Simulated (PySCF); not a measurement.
# Electron correlation in Po (polonium, neutral)

[Xe] 4f14 5d10 6s2 6p4, high-spin 3P determinant. Calculation: PySCF 2.14, in x2c-TZVPPall; the spin-free X2C one-electron Hamiltonian (Gaussian nucleus). Frozen: [Kr] 4d10 4f14; 24 electrons correlated.

```csv
level,correlation energy (mhartree)
CCSD,-520.76
(T),-10.17
CCSD(T),-530.93
```

Diagnostics: T1 = 0.0062, D1 = 0.0300, largest double amplitude 0.043.

Task: Is a single reference adequate?

Result: Yes, within this model without spin-orbit coupling: T1 lies below 0.03 and no double amplitude reaches 0.07.

This basis was not built for core-valence correlation, so the inner-shell part is incomplete.

Spin-orbit coupling is strong in this species, so the high-spin LS determinant is a model state.
